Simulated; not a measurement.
Ionisation of the californium ion Cf2+, [Rn] 5f10, to [Rn] 5f9 as the strength of local exchange is varied. Method: Dirac Kohn-Sham, Slater X-alpha exchange (alpha = 2/3 is LDA exchange), no correlation, spin-unpolarised, spherical densities, finite nucleus; open shells fill j = l - 1/2 first; Fermi nuclear charge, rms radius 5.84 fm (estimated from 0.836 A^(1/3) + 0.57 fm); computed with a radial shooting solver on a logarithmic mesh with Libxc functionals.

alpha  E(Cf2+) (hartree)  exchange (hartree)  IE (eV)  -e of the level emptied (eV)  <r> of it (bohr)
0.646        -33032.4850           -496.0188   22.438                15.556 (5f7/2)             1.226
0.667        -33048.6136           -512.4079   22.908                15.973 (5f7/2)             1.219
0.768        -33126.3009           -591.4626   25.247                18.063 (5f7/2)             1.189
0.771        -33128.6114           -593.8166   25.318                18.128 (5f7/2)             1.188
0.869        -33204.1804           -670.8985   27.707                20.291 (5f7/2)             1.162
0.949        -33266.0034           -734.0880   29.739                22.148 (5f7/2)             1.143
1.003        -33307.8019           -776.8757   31.151                23.446 (5f7/2)             1.130

NIST Atomic Spectra Database: 22.4 +/- 0.4 eV (semi-empirical). The central value is not met in this range of alpha. Spin polarisation and multiplet splitting are left out, so open shells lie too high by an amount that depends on their filling.

Beside tabulated values, note that spin-unpolarised runs miss the spin-polarisation part of the exchange energy of open shells.

Timing: 14 timed runs behind this needed 0.17 to 0.2 s of wall time each (median 0.18 s), on one thread (processor not recorded).
